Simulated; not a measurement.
Results of a calculation; reference values are marked as such.
Species: Er8+. Configuration: [Kr] 4d10 4f(5/2: 5, 7/2: 2) 5s2 5p(1/2: 2, 3/2: 3) (not the ground configuration). Level of theory: Dirac Kohn-Sham, PBE, spin-unpolarised, spherical densities, finite nucleus; Fermi nuclear charge, rms radius 5.2516 fm (a radial shooting solver on a logarithmic mesh with Libxc functionals).

Unscreened Slater integrals over Kohn-Sham orbitals (cm^-1). Large and small components are both included.

F0(5p3/2,5p3/2): 157580
F2(5p3/2,5p3/2): 85980
F0(5p3/2,5p1/2): 161420
G2(5p3/2,5p1/2): 86948
F0(5p3/2,4f7/2): 190690
F2(5p3/2,4f7/2): 63992
G2(5p3/2,4f7/2): 25942
G4(5p3/2,4f7/2): 21905
F0(5p3/2,4f5/2): 190980
F2(5p3/2,4f5/2): 63572
G2(5p3/2,4f5/2): 25465
G4(5p3/2,4f5/2): 21561
F0(5p1/2,5p1/2): 165700
F0(5p1/2,4f7/2): 198780
G4(5p1/2,4f7/2): 25239
F0(5p1/2,4f5/2): 199110
G2(5p1/2,4f5/2): 30008
F0(4f7/2,4f7/2): 310810
F2(4f7/2,4f7/2): 153670
F4(4f7/2,4f7/2): 97681
F6(4f7/2,4f7/2): 70646
F0(4f7/2,4f5/2): 312200
F2(4f7/2,4f5/2): 154300
F4(4f7/2,4f5/2): 98076
G2(4f7/2,4f5/2): 153820
G4(4f7/2,4f5/2): 97784
G6(4f7/2,4f5/2): 70723
F0(4f5/2,4f5/2): 313600
F2(4f5/2,4f5/2): 154960
F4(4f5/2,4f5/2): 98488

Time and hardware: the run behind this took 0.12 s (wall time) on one thread (processor not recorded).
